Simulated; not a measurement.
Born–Oppenheimer molecular dynamics of C$_{2}$HTe (4 atoms, charge 0, multiplicity 2). It starts from a relaxed structure.

These are results of an electronic-structure code, UKS PBE0-D4/def2-SVP, not measurements.

```
ensemble                      : NVE (velocity Verlet)
time step                     : 0.25 fs
steps asked                   : 100
starting velocities drawn for : 300 K
masses                        : H 10 u
seed                          : 185222
```

First frame:

```xyz
4
Properties=species:S:1:pos:R:3
C -0.548 -0.569 0.889
C -0.344 0.192 -0.160
Te 1.629 -0.481 0.198
H -0.737 0.858 -0.927
```

(1) What does the run give?

(2) What happens to the structure?

(3) How do temperature and energy run in time?

Answers

(1) All steps were run.

```json
{
  "steps done": "100",
  "time covered": "25 fs",
  "mean temperature over the second half": "73 K",
  "spread of the potential energy over the second half": "2.2 meV per atom",
  "mean potential energy of the second half above the start": "14.7 meV per atom"
}
```

The conserved energy stayed within 0.0018 meV per atom of its start (net change 0.0018 meV per atom), so the integration is sound. A run of 0.025 ps of so small a system gives no equilibrium averages.

(2) The same pairs are bonded in the first frame and the last. Pairs count as bonded within 1.25 times the sum of covalent radii (0.12 Å more for H–H). The details hang on the random start.

(3) 
| time (fs) | T (K) | potential energy less start (eV) | conserved less start (meV/atom) |
| --- | --- | --- | --- |
| 0.0 | 300 | 0.000 | 0.00 |
| 2.0 | 292 | 0.002 | 0.00 |
| 4.0 | 270 | 0.008 | 0.00 |
| 6.0 | 241 | 0.015 | 0.00 |
| 8.0 | 211 | 0.023 | 0.00 |
| 10.0 | 179 | 0.031 | 0.00 |
| 12.0 | 147 | 0.040 | 0.00 |
| 14.0 | 120 | 0.047 | 0.00 |
| 16.0 | 97 | 0.052 | 0.00 |
| 18.0 | 77 | 0.058 | 0.00 |
| 20.0 | 56 | 0.063 | 0.00 |
| 22.0 | 38 | 0.068 | 0.00 |
| 24.0 | 31 | 0.069 | 0.00 |

Time of the run: 5.2 min on 1 thread of Arm Neoverse V1 (shared host), peak memory 0.15 GiB.
